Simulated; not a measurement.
Ionisation of the americium ion Am66+, [Ar] 3d10 4s1, to [Ar] 3d10 as the strength of local exchange is varied. All-electron calculation, scalar-relativistic Kohn-Sham, Slater X-alpha exchange (alpha = 2/3 is LDA exchange), no correlation, spin-unpolarised, spherical densities, point nucleus. Program: a radial shooting solver on a logarithmic mesh with Libxc functionals.

alpha	E(Am66+) (hartree)	exchange (hartree)	IE (eV)	-e of the level emptied (eV)	<r> of it (bohr)
0.615	-26410.3010	-289.2191	5062.1	5023.9 (4s)	0.2710
0.667	-26435.0534	-313.8937	5069.7	5031.7 (4s)	0.2707
0.775	-26486.5184	-365.2510	5085.4	5048.1 (4s)	0.2701
0.811	-26503.6903	-382.4031	5090.7	5053.5 (4s)	0.2699
0.819	-26507.5074	-386.2170	5091.8	5054.7 (4s)	0.2699

NIST Atomic Spectra Database: 5050 +/- 40 eV (theoretical). The central value is not met in this range of alpha. Spin polarisation and multiplet splitting are left out, so open shells lie too high by an amount that depends on their filling.

Beside tabulated values, note that spin-unpolarised runs miss the spin-polarisation part of the exchange energy of open shells, and scalar-relativistic runs lack spin-orbit coupling.

Time and hardware: 10 timed runs behind this needed 0.1 to 0.24 s of wall time each (median 0.11 s), on one thread (processor not recorded).
